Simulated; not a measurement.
## Worked example: the step energy

An elementary step of C2H7BO, singlet (C₂H₇BO ([CH3][BH][O][CH3]) → CH₃B ([BH][CH2]) + CH₄O ([CH3][OH]) (still joined by a long B–O bond); B–O, C–H broken or loosened, O–H formed or tightened). “Start” and “end” are the PBE0-D4/def2-TZVP structures reached by relaxing down either side of its saddle point, with the molecules still in contact.

Program: an electronic-structure code. Basis: def2-TZVPP and def2-QZVPP. Cores are frozen in the correlated methods.

Energies in eV:

| quantity | end | start |
| --- | --- | --- |
| Hartree–Fock, triple zeta (X = 3) | -4880.74596 | -4883.64408 |
| Hartree–Fock, quadruple zeta (X = 4) | -4880.98930 | -4883.88673 |
| MP2 correlation, X = 3 | -19.12326 | -18.86457 |
| MP2 correlation, X = 4 | -20.42517 | -20.16600 |
| CCSD(T) correlation, X = 3 | -20.95309 | -20.66863 |

(1) Work out the step energy at the basis limit: extrapolate Hartree–Fock as E(X) = E∞ + A exp(−7.88 √X) and the MP2 correlation as E(X) = E∞ + B X^−2.97 (the exponents that Neese and Valeev fitted for def2-TZVPP and QZVPP), then add CCSD(T) − MP2 in triple zeta.

The T1 diagnostic stays at or below 0.014.

Results:

(1) Each step is linear, so take the differences first (end − start): Hartree–Fock 2.89812 (X = 3) and 2.89743 (X = 4); MP2 correlation -0.25869 and -0.25917; CCSD(T) correlation -0.28446.
Two points give E∞ = E(4) + w [E(4) − E(3)], with w = 1/(exp(7.88 (2 − √3)) − 1) = 0.1377 for Hartree–Fock and w = 1/((4/3)^2.97 − 1) = 0.7407 for the correlation.
Hartree–Fock: 2.89743 + 0.1377 × (-0.00069) = 2.8973 eV.
MP2 correlation: -0.25917 + 0.7407 × (-0.00048) = -0.2595 eV.
CCSD(T) − MP2: -0.28446 − (-0.25869) = -0.0258 eV.
Sum: 2.8973 + (-0.2595) + (-0.0258) = 2.6120 eV, or 60.23 kcal/mol. Plain CCSD(T) in triple zeta gives 2.6137 eV, so the larger basis shifts the result by -0.0017 eV.

Labels in which every atom is bracketed show which atoms are joined, not bond orders.

For scale, one of the runs: CCSD(T)/def2-TZVPP, 222 basis functions, launched by `dft run in.yaml --threads 4 --pin off --events-out ev --progress --plain --max-ram 9574MiB`. Hardware: 4 CPU threads of an Arm Neoverse V1, shared host. Wall time 61 s; peak host memory 3.7 GiB.
